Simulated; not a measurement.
Neutral thorium, 90 electrons, occupied as [Rn] 5f2 6d1 7p1 (not the ground configuration).

Calculated with a radial shooting solver on a logarithmic mesh with Libxc functionals: non-relativistic Kohn-Sham, PBE, spin-polarised, spherical densities, point nucleus; open shells are filled with parallel spins first (spin-orbit coupling, left out, can overturn this in heavy ions); relativity is left out, which matters for an element this heavy.

Energy parts (Ry):
part                        energy
total                  -48727.5656
kinetic                 48717.4786
electron-nucleus      -115641.2985
Hartree                 19036.6570
exchange-correlation     -840.4027

Orbitals (lengths in bohr, moments of r in powers of bohr; r(max) is where P^2 peaks):
orbital  occ.  eigenvalue (Ry)   r(max)
1s down     1        -7052.420  0.01116
1s up       1        -7052.420  0.01116
2s up       1        -1216.455  0.06041
2s down     1        -1216.454  0.06041
2p up       3        -1175.882  0.04676
2p down     3        -1175.881  0.04676
3s up       1        -303.4276   0.1635
3s down     1        -303.4134   0.1635
3p up       3        -283.6948   0.1533
3p down     3        -283.6818   0.1533
3d up       5        -246.8400   0.1196
3d down     5        -246.8304   0.1196
4s up       1        -74.88448   0.3579
4s down     1        -74.87879   0.3579
4p up       3        -65.86601   0.3548
4p down     3        -65.85991   0.3548
4d up       5        -49.08412   0.3428
4d down     5        -49.07666   0.3428
4f up       7        -25.92743   0.2930
4f down     7        -25.91573   0.2930
5s up       1        -15.81502   0.7442
5s down     1        -15.75791   0.7437
5p up       3        -12.41146   0.7697
5p down     3        -12.34929   0.7690
5d up       5         -6.52863   0.8357
5d down     5         -6.45511   0.8345
6s up       1         -2.28021    1.625
6s down     1         -2.19187    1.627
6p up       3         -1.37801    1.798
6p down     3         -1.29385    1.801
5f up       2         -0.26158    1.103
6d up       1         -0.20926    2.534
5f down     0         -0.17316    1.099
6d down     0         -0.13505    2.544
7p up       1         -0.11667    5.810

The highest occupied level is 7p up at -1.587 eV. The configuration is held as typed, so some empty levels lie below it. The density falls to 0.001 e/bohr^3 at r = 4.97 bohr.

Timing: the calculation behind this took 0.3 s on one thread (processor not recorded).
